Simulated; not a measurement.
```yaml
crystal:
  periodic: [false, false, false]
  atoms:
    - {symbol: C, position_ang: [1.744176, -0.134775, -4.120311]}
    - {symbol: N, position_ang: [2.008920, -0.396472, -1.428280]}
    - {symbol: C, position_ang: [3.950253, -2.049158, -0.487288]}
    - {symbol: C, position_ang: [-0.010073, 0.190113, 0.106793]}
    - {symbol: C, position_ang: [-2.149028, 1.437245, -0.847921]}
    - {symbol: C, position_ang: [-4.141856, 2.072787, 0.720681]}
    - {symbol: C, position_ang: [-4.101428, 1.484107, 3.273103]}
    - {symbol: C, position_ang: [-2.012090, 0.224741, 4.227910]}
    - {symbol: C, position_ang: [-0.001840, -0.425816, 2.687954]}
    - {symbol: H, position_ang: [1.323792, 1.820711, -4.641390]}
    - {symbol: H, position_ang: [0.245827, -1.341367, -4.907812]}
    - {symbol: H, position_ang: [3.521860, -0.643777, -5.024042]}
    - {symbol: H, position_ang: [5.400282, -2.274245, -1.930452]}
    - {symbol: H, position_ang: [3.234819, -3.935128, 0.015025]}
    - {symbol: H, position_ang: [4.862899, -1.250130, 1.186277]}
    - {symbol: H, position_ang: [-2.264176, 1.916658, -2.830869]}
    - {symbol: H, position_ang: [-5.761090, 3.039491, -0.082227]}
    - {symbol: H, position_ang: [-5.670565, 1.982589, 4.488631]}
    - {symbol: H, position_ang: [-1.937748, -0.277634, 6.213655]}
    - {symbol: H, position_ang: [1.583778, -1.421985, 3.505665]}
basis:
  gaussian: {orbitals: def2-TZVPP}
hamiltonian: {xc: {name: B3LYP}}
accuracy: high
```

```sh
$ dft run in.yaml --threads 2 --pin off --events-out ev --progress --plain --max-ram 22528MiB --backend cuda --devices 0, --max-vram 18GiB
```

Shortened log:

```
Functional definition: B3LYP
7416 factors; integrals over basis functions are off by at most 5.8e-7 eV
mean field evaluation 1: about -9849.3398 eV, gradient 1.0e2 eV
mean field evaluation 2: about -8304.9063 eV, gradient 3.8e2 eV
mean field evaluation 4: about -9802.2323 eV, gradient 1.5e2 eV
mean field evaluation 8: about -9883.4881 eV, gradient 3.1e0 eV
mean field evaluation 16: about -9883.7765 eV, gradient 4.2e-1 eV
mean field evaluation 32: about -9883.8171 eV, gradient 2.5e-8 eV
mean field -9883.81712291 eV, -363.2235797750 hartree, gradient 1.8e-8 eV, S^2 0.000000; 10 other end points of the search recorded, 0 dependent functions left out
reference -9883.81721804 eV, -363.2235832711 hartree; 33, 33 occupied and 400, 400 virtual orbitals, 7416 factors
Total energy: -9883.81721804 eV, -363.2235832711 hartree
```

Q: What is wrong with this run?

A: The coordinates are in bohr but typed as ångström. Self-consistency was reached. The result belongs to that input, not to the molecule as meant.

B3LYP here is the variant with VWN-RPA as its local correlation; programs differ in this.
